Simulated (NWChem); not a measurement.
System meant: AlNH₅Cl; SMILES of its parts N.[Cl][AlH2]

Here is an NWChem input.

```
start job
memory heap 200 mb stack 900 mb global 1100 mb
geometry units angstroms noautosym nocenter noautoz
  Al    -0.818782    -0.390643     0.000000
  H     -1.524163    -0.730339     1.390264
  H     -1.524163    -0.730339    -1.390264
  Cl     0.423660     1.371262     0.000000
  N      0.714166    -1.762163     0.000000
  H      1.308477    -1.632789    -0.821271
  H      0.392419    -2.731914     0.000000
  H      1.308477    -1.632789     0.821271
end
basis spherical
  * library 6-31g*
end
dft
  xc m06-2x
  iterations 150
end
property
  shielding 6 1 2 4 5 6 7
end
task dft property
```

End of the output:

```
 Vector   24  Occ=0.000000D+00  E= 9.517806D-02
              MO Center= -1.5D+00, -9.0D-01,  3.0D-10, r^2= 6.3D+00
   Bfn.  Coefficient  Atom+Function         Bfn.  Coefficient  Atom+Function
  ----- ------------  ---------------      ----- ------------  ---------------
    11     -0.907575  1 Al px                10      0.890030  1 Al s
    58      0.821280  7 H  s                 46     -0.780225  5 N  s
    20     -0.568316  2 H  s                 22     -0.568316  3 H  s
    48      0.399358  5 N  py                56      0.349938  6 H  s
    60      0.349938  8 H  s                  6     -0.220123  1 Al s

 center of mass
 --------------
 x =   0.06262711 y =   0.12177211 z =   0.00000000

 moments of inertia (a.u.)
 ------------------
         472.251052266289         -28.592128071836           0.000000000000
         -28.592128071836         160.563084203273           0.000000000000
           0.000000000000           0.000000000000         595.279074811128

     Multipole analysis of the density
     ---------------------------------

     L   x y z        total         alpha         beta         nuclear
     -   - - -        -----         -----         ----         -------
     0   0 0 0     -0.000000    -21.000000    -21.000000     42.000000

     1   1 0 0      1.165611     -0.851745     -0.851745      2.869101
     1   0 1 0     -2.221727      0.363327      0.363327     -2.948381
     1   0 0 1     -0.000000     -0.000000     -0.000000      0.000000

     2   2 0 0    -24.836199    -54.487269    -54.487269     84.138339
     2   1 1 0     -5.316912     -6.419115     -6.419115      7.521318
     2   1 0 1      0.000000      0.000000      0.000000      0.000000
     2   0 2 0    -20.310240   -134.336399   -134.336399    248.362558
     2   0 1 1      0.000000      0.000000      0.000000      0.000000
     2   0 0 2    -27.017861    -22.819838    -22.819838     18.621815

          -----------------------------------------
          Chemical Shielding Tensors (GIAO, in ppm)
          -----------------------------------------

 ------------------------------------------------------------------------
  xm06: d2 not coded                    0
 ------------------------------------------------------------------------
 ------------------------------------------------------------------------
  current input line :
    23: task dft property
 ------------------------------------------------------------------------
 ------------------------------------------------------------------------
 This error has not yet been assigned to a category
 ------------------------------------------------------------------------
 For more information see the NWChem manual at https://nwchemgit.github.io

0: xm06: d2 not coded:Received an Error in Communication
```

Question: What is wrong, and how is it mended?

Answer: The program stopped with an error. Cause: this functional's second derivatives, which shieldings need, aren't coded here; the fix takes a hybrid GGA instead. This input runs:
```
start job
memory heap 200 mb stack 900 mb global 1100 mb
geometry units angstroms noautosym nocenter noautoz
  Al    -0.818782    -0.390643     0.000000
  H     -1.524163    -0.730339     1.390264
  H     -1.524163    -0.730339    -1.390264
  Cl     0.423660     1.371262     0.000000
  N      0.714166    -1.762163     0.000000
  H      1.308477    -1.632789    -0.821271
  H      0.392419    -2.731914     0.000000
  H      1.308477    -1.632789     0.821271
end
basis spherical
  * library 6-31g*
end
dft
  xc pbe0
  iterations 150
end
property
  shielding 6 1 2 4 5 6 7
end
task dft property
```
It converges to -760.10719 Ha (PBE0/6-31G* (spherical d), GIAO).
